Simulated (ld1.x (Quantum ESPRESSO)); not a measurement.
## Cutoff test, Am (Z = 95), RRKJ

ld1.x (Quantum ESPRESSO) 7.5 input, shortened:

```
&input
   title='Am', zed=95., rel=1, dft='PBESOL', iswitch=3,
   config='[Rn] 5f7 6d0 7s1.75 7p0.25'
 /
 &inputp
   pseudotype=2, tm=.false., rho0=0.005, lloc=0,
   nlcc=.false.
 /
4
6P  2  1   6.00   0.00  2.35  2.35  0.0
6D  3  2   0.00   0.00  3.40  3.40  0.0
5F  4  3   7.00   0.00  1.15  1.15  0.0
7S  1  0   1.75   0.00  2.75  2.75  0.0
 &test
   configts(1)='5f7 6p6 6d0 7s1.75 7p0.25'
 /
```

Occupied shells without a wave of their own: 7p. They enter only through the test configuration that unscreens the potential.

The pseudo-atom Hamiltonian at the reference potential is diagonalised in spherical Bessel functions j_l(qr) that vanish at 20 bohr, with q² up to the cutoff. All-electron valence levels (Ry): 6p -1.7146, 7p -0.0826, 6d -0.1112, 5f -0.2187, 7s -0.3070.

Problem. How do the lowest levels (Ry) of each channel move with the cutoff, and are there ghosts?

Solution.

| cutoff (Ry) | p #1 | p #2 | p #3 | d #1 | f #1 | s #1 | Σ f·Δε (mRy) |
| --- | --- | --- | --- | --- | --- | --- | --- |
| 8 | -1.6808 | -0.0709 | 0.0446 | -0.1066 | 0.0826 | -0.3047 | 2317.2 |
| 18 | -1.7063 | -0.0713 | 0.0444 | -0.1112 | 0.0826 | -0.3067 | 2160.7 |
| 40 | -1.7146 | -0.0713 | 0.0444 | -0.1112 | 0.0826 | -0.3070 | 2109.9 |
| 60 | -1.7147 | -0.0713 | 0.0444 | -0.1112 | 0.0823 | -0.3070 | 2107.8 |
| 110 | -1.7147 | -0.0713 | 0.0444 | -0.1112 | -0.2140 | -0.3070 | 33.5 |
| 180 | -1.7147 | -0.0713 | 0.0444 | -0.1112 | -0.2187 | -0.3070 | 0.5 |
| 400 | -1.7147 | -0.0713 | 0.0444 | -0.1112 | -0.2188 | -0.3070 | 0.0 |

Result: no extra level below or beside the all-electron valence levels (p, d, f, s tested); 10 mRy is reached at 120 Ry and 1 mRy at 140 Ry.

Its largest configuration-test error is -354 meV.

Cost: the run behind this took 4.8 s of wall time on one thread (processor not recorded).
